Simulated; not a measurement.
Molecular dynamics of FH7O2Si2

Input file:

```yaml
crystal:
  periodic: [false, false, false]
  atoms:
    - { symbol: Si, position_ang: [-1.279904, 0.29097, -0.438671] }
    - { symbol: F, position_ang: [-1.579758, -1.483733, -1.066313] }
    - { symbol: H, position_ang: [-1.305379, 0.761343, -1.839832] }
    - { symbol: H, position_ang: [-2.497581, 0.139505, 0.401571] }
    - { symbol: O, position_ang: [-0.53666, 1.643278, 0.284549] }
    - { symbol: H, position_ang: [-0.40679, -1.535592, -0.566742] }
    - { symbol: O, position_ang: [0.16406, -0.759266, -0.038546] }
    - { symbol: Si, position_ang: [1.736159, -0.285792, 0.422076] }
    - { symbol: H, position_ang: [-0.795194, 1.821778, 1.192695] }
    - { symbol: H, position_ang: [1.692185, 0.247661, 1.807262] }
    - { symbol: H, position_ang: [2.532377, -1.543567, 0.385482] }
    - { symbol: H, position_ang: [2.276486, 0.703517, -0.543536] }
basis:
  gaussian: { orbitals: def2-SVP }
hamiltonian:
  xc: pbe0
  dispersion: d4
md:
  timestep: 0.5
  n_steps: 200
  ensemble: nve
  temperature: 100.0
  initial_velocities: maxwell_boltzmann
  seed: 3102
```

Run as:

```bash
$ dft run input.yaml --threads 2 --pin off --max-ram 3072MiB --backend cpu --events-out ev --progress --plain --runs-dir out
```

It starts at the highest image of a converged band, a first-order saddle point between two minima.

Output, in part (one step line in 3, the closing report, with atoms numbered from 0):

```
md step     0: t =     0.00 fs  T =   100.0 K  F+E_penalty+E_count = -22658.77473022 eV  E_kin = 0.129260 eV  conserved = -22658.64547022 eV  (24 SCF iters)
md step     3: t =     1.50 fs  T =    91.4 K  F+E_penalty+E_count = -22658.76347666 eV  E_kin = 0.118101 eV  conserved = -22658.64537591 eV  (23 SCF iters)
md step     6: t =     3.00 fs  T =    73.8 K  F+E_penalty+E_count = -22658.74066162 eV  E_kin = 0.095439 eV  conserved = -22658.64522249 eV  (23 SCF iters)
md step     9: t =     4.50 fs  T =    62.3 K  F+E_penalty+E_count = -22658.72572420 eV  E_kin = 0.080503 eV  conserved = -22658.64522164 eV  (23 SCF iters)
md step    12: t =     6.00 fs  T =    57.2 K  F+E_penalty+E_count = -22658.71930677 eV  E_kin = 0.073971 eV  conserved = -22658.64533609 eV  (23 SCF iters)
md step    15: t =     7.50 fs  T =    48.0 K  F+E_penalty+E_count = -22658.70745572 eV  E_kin = 0.062096 eV  conserved = -22658.64536016 eV  (23 SCF iters)
md step    18: t =     9.00 fs  T =    32.5 K  F+E_penalty+E_count = -22658.68727545 eV  E_kin = 0.042038 eV  conserved = -22658.64523726 eV  (23 SCF iters)
md step    21: t =    10.50 fs  T =    22.6 K  F+E_penalty+E_count = -22658.67436979 eV  E_kin = 0.029241 eV  conserved = -22658.64512840 eV  (23 SCF iters)
md step    24: t =    12.00 fs  T =    28.9 K  F+E_penalty+E_count = -22658.68253165 eV  E_kin = 0.037346 eV  conserved = -22658.64518584 eV  (23 SCF iters)
md step    27: t =    13.50 fs  T =    45.6 K  F+E_penalty+E_count = -22658.70429156 eV  E_kin = 0.058949 eV  conserved = -22658.64534254 eV  (23 SCF iters)
md step    30: t =    15.00 fs  T =    57.6 K  F+E_penalty+E_count = -22658.71980628 eV  E_kin = 0.074413 eV  conserved = -22658.64539310 eV  (23 SCF iters)
md step    33: t =    16.50 fs  T =    59.9 K  F+E_penalty+E_count = -22658.72273164 eV  E_kin = 0.077451 eV  conserved = -22658.64528055 eV  (23 SCF iters)
md step    36: t =    18.00 fs  T =    63.3 K  F+E_penalty+E_count = -22658.72695661 eV  E_kin = 0.081760 eV  conserved = -22658.64519686 eV  (23 SCF iters)
md step    39: t =    19.50 fs  T =    75.4 K  F+E_penalty+E_count = -22658.74271153 eV  E_kin = 0.097424 eV  conserved = -22658.64528768 eV  (23 SCF iters)
md step    42: t =    21.00 fs  T =    87.8 K  F+E_penalty+E_count = -22658.75884060 eV  E_kin = 0.113432 eV  conserved = -22658.64540852 eV  (23 SCF iters)
md step    45: t =    22.50 fs  T =    88.6 K  F+E_penalty+E_count = -22658.75995742 eV  E_kin = 0.114573 eV  conserved = -22658.64538416 eV  (23 SCF iters)
md step    48: t =    24.00 fs  T =    80.2 K  F+E_penalty+E_count = -22658.74893557 eV  E_kin = 0.103686 eV  conserved = -22658.64524964 eV  (23 SCF iters)
md step    51: t =    25.50 fs  T =    75.8 K  F+E_penalty+E_count = -22658.74310278 eV  E_kin = 0.097932 eV  conserved = -22658.64517081 eV  (23 SCF iters)
md step    54: t =    27.00 fs  T =    83.0 K  F+E_penalty+E_count = -22658.75254698 eV  E_kin = 0.107300 eV  conserved = -22658.64524673 eV  (23 SCF iters)
md step    57: t =    28.50 fs  T =    94.6 K  F+E_penalty+E_count = -22658.76765992 eV  E_kin = 0.122292 eV  conserved = -22658.64536759 eV  (23 SCF iters)
md step    60: t =    30.00 fs  T =    99.2 K  F+E_penalty+E_count = -22658.77360664 eV  E_kin = 0.128263 eV  conserved = -22658.64534329 eV  (23 SCF iters)
md step    63: t =    31.50 fs  T =    99.3 K  F+E_penalty+E_count = -22658.77360957 eV  E_kin = 0.128403 eV  conserved = -22658.64520652 eV  (23 SCF iters)
md step    66: t =    33.00 fs  T =   107.8 K  F+E_penalty+E_count = -22658.78458051 eV  E_kin = 0.139402 eV  conserved = -22658.64517824 eV  (26 SCF iters)
md step    69: t =    34.50 fs  T =   127.6 K  F+E_penalty+E_count = -22658.81020391 eV  E_kin = 0.164901 eV  conserved = -22658.64530314 eV  (29 SCF iters)
md step    72: t =    36.00 fs  T =   146.6 K  F+E_penalty+E_count = -22658.83491662 eV  E_kin = 0.189517 eV  conserved = -22658.64539946 eV  (29 SCF iters)
md step    75: t =    37.50 fs  T =   155.5 K  F+E_penalty+E_count = -22658.84632454 eV  E_kin = 0.200977 eV  conserved = -22658.64534785 eV  (29 SCF iters)
md step    78: t =    39.00 fs  T =   159.1 K  F+E_penalty+E_count = -22658.85090952 eV  E_kin = 0.205676 eV  conserved = -22658.64523331 eV  (28 SCF iters)
md step    81: t =    40.50 fs  T =   168.8 K  F+E_penalty+E_count = -22658.86336206 eV  E_kin = 0.218140 eV  conserved = -22658.64522166 eV  (28 SCF iters)
md step    84: t =    42.00 fs  T =   185.6 K  F+E_penalty+E_count = -22658.88525475 eV  E_kin = 0.239919 eV  conserved = -22658.64533592 eV  (29 SCF iters)
md step    87: t =    43.50 fs  T =   198.6 K  F+E_penalty+E_count = -22658.90216035 eV  E_kin = 0.256735 eV  conserved = -22658.64542550 eV  (29 SCF iters)
md step    90: t =    45.00 fs  T =   199.3 K  F+E_penalty+E_count = -22658.90295358 eV  E_kin = 0.257587 eV  conserved = -22658.64536681 eV  (28 SCF iters)
md step    93: t =    46.50 fs  T =   193.5 K  F+E_penalty+E_count = -22658.89536290 eV  E_kin = 0.250124 eV  conserved = -22658.64523855 eV  (29 SCF iters)
md step    96: t =    48.00 fs  T =   193.7 K  F+E_penalty+E_count = -22658.89555048 eV  E_kin = 0.250316 eV  conserved = -22658.64523485 eV  (28 SCF iters)
md step    99: t =    49.50 fs  T =   200.3 K  F+E_penalty+E_count = -22658.90425352 eV  E_kin = 0.258907 eV  conserved = -22658.64534691 eV  (29 SCF iters)
md step   102: t =    51.00 fs  T =   203.0 K  F+E_penalty+E_count = -22658.90773254 eV  E_kin = 0.262349 eV  conserved = -22658.64538382 eV  (29 SCF iters)
md step   105: t =    52.50 fs  T =   197.8 K  F+E_penalty+E_count = -22658.90093238 eV  E_kin = 0.255631 eV  conserved = -22658.64530117 eV  (23 SCF iters)
md step   108: t =    54.00 fs  T =   192.7 K  F+E_penalty+E_count = -22658.89433060 eV  E_kin = 0.249123 eV  conserved = -22658.64520808 eV  (23 SCF iters)
md step   111: t =    55.50 fs  T =   197.1 K  F+E_penalty+E_count = -22658.89996833 eV  E_kin = 0.254753 eV  conserved = -22658.64521581 eV  (22 SCF iters)
md step   114: t =    57.00 fs  T =   209.8 K  F+E_penalty+E_count = -22658.91652919 eV  E_kin = 0.271196 eV  conserved = -22658.64533318 eV  (23 SCF iters)
md step   117: t =    58.50 fs  T =   219.4 K  F+E_penalty+E_count = -22658.92899643 eV  E_kin = 0.283591 eV  conserved = -22658.64540546 eV  (28 SCF iters)
md step   120: t =    60.00 fs  T =   219.0 K  F+E_penalty+E_count = -22658.92845799 eV  E_kin = 0.283137 eV  conserved = -22658.64532149 eV  (29 SCF iters)
md step   123: t =    61.50 fs  T =   216.5 K  F+E_penalty+E_count = -22658.92501508 eV  E_kin = 0.279786 eV  conserved = -22658.64522947 eV  (22 SCF iters)
md step   126: t =    63.00 fs  T =   220.4 K  F+E_penalty+E_count = -22658.93013580 eV  E_kin = 0.284862 eV  conserved = -22658.64527359 eV  (26 SCF iters)
md step   129: t =    64.50 fs  T =   226.9 K  F+E_penalty+E_count = -22658.93869376 eV  E_kin = 0.293323 eV  conserved = -22658.64537046 eV  (22 SCF iters)
md step   132: t =    66.00 fs  T =   226.5 K  F+E_penalty+E_count = -22658.93819126 eV  E_kin = 0.292801 eV  conserved = -22658.64538981 eV  (23 SCF iters)
md step   135: t =    67.50 fs  T =   217.1 K  F+E_penalty+E_count = -22658.92586600 eV  E_kin = 0.280559 eV  conserved = -22658.64530709 eV  (23 SCF iters)
md step   138: t =    69.00 fs  T =   206.6 K  F+E_penalty+E_count = -22658.91229122 eV  E_kin = 0.267068 eV  conserved = -22658.64522345 eV  (23 SCF iters)
md step   141: t =    70.50 fs  T =   203.0 K  F+E_penalty+E_count = -22658.90770562 eV  E_kin = 0.262441 eV  conserved = -22658.64526448 eV  (23 SCF iters)
md step   144: t =    72.00 fs  T =   202.2 K  F+E_penalty+E_count = -22658.90678966 eV  E_kin = 0.261419 eV  conserved = -22658.64537077 eV  (23 SCF iters)
md step   147: t =    73.50 fs  T =   194.0 K  F+E_penalty+E_count = -22658.89617252 eV  E_kin = 0.250788 eV  conserved = -22658.64538467 eV  (24 SCF iters)
md step   150: t =    75.00 fs  T =   177.1 K  F+E_penalty+E_count = -22658.87425409 eV  E_kin = 0.228973 eV  conserved = -22658.64528097 eV  (23 SCF iters)
md step   153: t =    76.50 fs  T =   161.7 K  F+E_penalty+E_count = -22658.85419137 eV  E_kin = 0.208992 eV  conserved = -22658.64519892 eV  (23 SCF iters)
md step   156: t =    78.00 fs  T =   155.6 K  F+E_penalty+E_count = -22658.84643454 eV  E_kin = 0.201186 eV  conserved = -22658.64524859 eV  (23 SCF iters)
md step   159: t =    79.50 fs  T =   154.6 K  F+E_penalty+E_count = -22658.84512497 eV  E_kin = 0.199788 eV  conserved = -22658.64533701 eV  (23 SCF iters)
md step   162: t =    81.00 fs  T =   150.2 K  F+E_penalty+E_count = -22658.83943661 eV  E_kin = 0.194119 eV  conserved = -22658.64531724 eV  (23 SCF iters)
md step   165: t =    82.50 fs  T =   144.2 K  F+E_penalty+E_count = -22658.83167393 eV  E_kin = 0.186447 eV  conserved = -22658.64522689 eV  (23 SCF iters)
md step   168: t =    84.00 fs  T =   145.6 K  F+E_penalty+E_count = -22658.83344182 eV  E_kin = 0.188253 eV  conserved = -22658.64518862 eV  (23 SCF iters)
md step   171: t =    85.50 fs  T =   158.2 K  F+E_penalty+E_count = -22658.84970887 eV  E_kin = 0.204459 eV  conserved = -22658.64525005 eV  (23 SCF iters)
md step   174: t =    87.00 fs  T =   175.4 K  F+E_penalty+E_count = -22658.87214003 eV  E_kin = 0.226782 eV  conserved = -22658.64535758 eV  (23 SCF iters)
md step   177: t =    88.50 fs  T =   187.0 K  F+E_penalty+E_count = -22658.88711408 eV  E_kin = 0.241743 eV  conserved = -22658.64537133 eV  (23 SCF iters)
md step   180: t =    90.00 fs  T =   191.8 K  F+E_penalty+E_count = -22658.89313219 eV  E_kin = 0.247858 eV  conserved = -22658.64527380 eV  (25 SCF iters)
md step   183: t =    91.50 fs  T =   198.5 K  F+E_penalty+E_count = -22658.90186280 eV  E_kin = 0.256611 eV  conserved = -22658.64525164 eV  (25 SCF iters)
md step   186: t =    93.00 fs  T =   209.4 K  F+E_penalty+E_count = -22658.91606740 eV  E_kin = 0.270723 eV  conserved = -22658.64534426 eV  (25 SCF iters)
md step   189: t =    94.50 fs  T =   216.0 K  F+E_penalty+E_count = -22658.92463098 eV  E_kin = 0.279237 eV  conserved = -22658.64539441 eV  (26 SCF iters)
md step   192: t =    96.00 fs  T =   213.2 K  F+E_penalty+E_count = -22658.92089100 eV  E_kin = 0.275539 eV  conserved = -22658.64535175 eV  (25 SCF iters)
md step   195: t =    97.50 fs  T =   205.1 K  F+E_penalty+E_count = -22658.91032258 eV  E_kin = 0.265053 eV  conserved = -22658.64526952 eV  (25 SCF iters)
md step   198: t =    99.00 fs  T =   200.1 K  F+E_penalty+E_count = -22658.90385286 eV  E_kin = 0.258620 eV  conserved = -22658.64523239 eV  (26 SCF iters)
md step   200: t =   100.00 fs  T =   200.7 K  F+E_penalty+E_count = -22658.90468087 eV  E_kin = 0.259416 eV  conserved = -22658.64526536 eV  (24 SCF iters)
Total energy: -22658.90471009 eV, -832.6993893386 hartree
Atom 0 at    -1.480396     0.304393    -0.594455 Å, force    -0.202339     0.655439    -1.044967 eV/Å
Atom 1 at    -1.786168    -1.204748    -1.107985 Å, force     0.300871    -0.612382     0.242944 eV/Å
Atom 2 at    -1.350584     0.941594    -1.955769 Å, force    -0.019870     0.005400     0.458903 eV/Å
Atom 3 at    -2.693884     0.524787     0.220748 Å, force    -0.153914     0.132199     0.157087 eV/Å
Atom 4 at    -0.338508     1.235166     0.245142 Å, force    -0.096365    -0.052603     0.320353 eV/Å
Atom 5 at     0.564211    -1.998426     0.082369 Å, force    -0.003746     0.110352     0.006457 eV/Å
Atom 6 at     0.407647    -1.067695     0.285429 Å, force    -0.479926    -0.245557    -0.423357 eV/Å
Atom 7 at     1.778239    -0.093344     0.431547 Å, force     0.439301     0.089169     0.387002 eV/Å
Atom 8 at    -0.538193     1.217020     1.191479 Å, force     0.120848     0.141978    -0.037571 eV/Å
Atom 9 at     1.790965     0.611787     1.734335 Å, force    -0.079083     0.130491     0.120947 eV/Å
Atom 10 at     2.801621    -1.159167     0.561175 Å, force     0.446641    -0.138423    -0.078713 eV/Å
Atom 11 at     2.214685     0.835822    -0.652101 Å, force    -0.272419    -0.216064    -0.109086 eV/Å
Dipole moment:     0.110343    -0.075514     0.301866 e Å
```

All steps were run. The conserved energy stayed within 0.029 meV per atom of its start (net change 0.017 meV per atom), so the integration is sound. The kinetic energy rose, since the run started high on the potential surface and went downhill. It ends in pieces (FH3OSi + H4OSi), so much of that is their flight and rotation, not heat. A run of 0.1 ps of so small a system gives no equilibrium averages. The orbitals stay closed-shell, which can raise the energy where a bond breaks towards radicals; this wasn't checked here.

Between its relaxed ends the band would form Si1–O7, F2–H6 and break Si1–F2, H6–O7. These pairs go: Si1–O7 1.83 → 2.49 Å, F2–H6 1.28 → 2.75 Å, Si1–F2 1.91 → 1.62 Å, H6–O7 1.10 → 0.97 Å. In the last frame they stand as before the step (other bonds may differ from the relaxed reactants and products). It ends as FH3OSi + H4OSi. Pairs count as bonded within 1.25 times the sum of covalent radii (0.12 Å more for H–H).

Last frame:

```xyz
12
Properties=species:S:1:pos:R:3
Si -1.480 0.304 -0.595
F -1.786 -1.205 -1.108
H -1.351 0.942 -1.956
H -2.694 0.525 0.221
O -0.339 1.235 0.245
H 0.564 -1.998 0.082
O 0.408 -1.068 0.285
Si 1.778 -0.093 0.431
H -0.538 1.217 1.192
H 1.791 0.612 1.734
H 2.802 -1.159 0.561
H 2.215 0.836 -0.652
```

The run took 7.6 min on 2 threads of Intel(R) Xeon(R) 6975P-C (Granite Rapids), on a shared host, peak memory 0.27 GiB.
